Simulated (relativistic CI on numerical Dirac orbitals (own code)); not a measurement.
**Ac LXVI: q coefficients and field-shift factors**

Computed by Dirac-Coulomb-Breit CI, separate exchange-only KLI orbitals for each configuration, derivatives by finite differences, unscaled Slater integrals, QED left out (own radial code, finite nucleus).

Configuration list (outside the closed core [Ne]): 3s2.3p6.3d6, 3s2.3p5.3d7, 3s2.3p4.3d8, 3s.3p6.3d7, 3p6.3d8, 3s.3p5.3d8, 3s2.3p6.3d5.4s, 3s2.3p6.3d5.4p. Levels of other configurations are missing.

With x = (α/α₀)² − 1 an excitation energy changes as ω = ω₀ + qx; K = 2q/ω₀ is the relative enhancement. Terms are leading LS components, so labels can repeat. The field-shift factor is F = δν/δ⟨r²⟩ for the transition from the lowest level.

Lowest level 3s2.3p6.3d6 3F_4.

```
           Level  ω₀ (cm⁻¹)   q (cm⁻¹)      K  F (GHz/fm²)
3s2.3p6.3d6 3P_2      86805      16860  0.389       -0.721
3s2.3p6.3d6 3P_0     293720      55040  0.375         5.15
3s2.3p6.3d6 5D_3    1289179  1.408e+06   2.18         81.3
3s2.3p6.3d6 5D_4    1291650  1.388e+06   2.15         81.3
3s2.3p6.3d6 5D_1    1342248  1.418e+06   2.11         81.8
3s2.3p6.3d6 3H_6    1365958  1.359e+06   1.99         82.1
3s2.3p6.3d6 3G_5    1369998  1.372e+06      2         81.7
3s2.3p6.3d6 3F_2    1449670  1.398e+06   1.93         80.3
3s2.3p6.3d6 3D_3    1465443  1.394e+06    1.9         82.3
3s2.3p6.3d6 3P_0    1554115   1.39e+06   1.79         82.2
3s2.3p6.3d6 1G_4    1613318  1.401e+06   1.74         85.1
3s2.3p6.3d6 3P_1    1629349  1.426e+06   1.75         84.5
3s2.3p6.3d6 1D_2    1633566  1.426e+06   1.75         85.1
3s2.3p6.3d6 3F_3    1635397  1.402e+06   1.71         84.5
3s2.3p6.3d6 5D_2    2627462  2.808e+06   2.14          162
3s2.3p6.3d6 5D_0    2654160  2.807e+06   2.11          164
3s2.3p6.3d6 3H_4    2679675  2.782e+06   2.08          163
3s2.3p6.3d6 5D_3    2713418  2.787e+06   2.05          162
3s2.3p6.3d6 3H_5    2722422  2.772e+06   2.04          164
3s2.3p6.3d6 1I_6    2749684  2.752e+06      2          164
3s2.3p6.3d6 3F_3    2801508  2.794e+06   1.99          164
3s2.3p6.3d6 3D_1    2817100  2.789e+06   1.98          162
3s2.3p6.3d6 1G_4    2832124  2.768e+06   1.95          164
```

At this charge energies of transitions that change n are usually good to better than 1 %, and those within a shell (Δn = 0) to a few per cent.
